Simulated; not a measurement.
The same substitution along the group F, Cl, Br.

Calculated with an electronic-structure code (gas phase, PBE0-D4/def2-TZVP geometries, no zero-point term in ΔE). CBS: MP2 limit from def2 TZ/QZ plus the TZ coupled-cluster correction, frozen cores. This one scheme is used for every species. DFT in def2-TZVPP. B3LYP here is the variant with VWN-RPA as its local correlation; programs differ in this. For Br outer-core shells are correlated without core-valence functions, which leaves a few kJ/mol of doubt a bond. Scalar relativity is left out up to krypton. One conformer a species, not always the lowest.

```tsv
reaction	B3LYP-D4 (kcal/mol)	MP2/CBS(def2) (kcal/mol)	RPA@PBE/def2-TZVPP (kcal/mol)
`CC(F)F` + `CCN` → `CCNC` + `FCF`	12.6	13.4	12.0
`CC(Cl)Cl` + `CCN` → `CCNC` + `ClCCl`	9.7	11.8	9.8
`CC(Br)Br` + `CCN` → `CCNC` + `BrCBr`	9.0	11.8	9.2
```

(1) Give the CCSD(T)/CBS values in the same order. (Estimate.)

Largest T1 diagnostic: 0.011, for `FCF`.

Answers

(1) The program gave: 13.4, 10.9, 10.6 kcal/mol.

Wall times of runs on species here: PBE0-D4/def2-TZVP vibrational analysis (8 runs), 7 s to 2 min each. They ran on 2 to 4 threads of various Arm Neoverse processors (where recorded). Some shared hosts; development build.
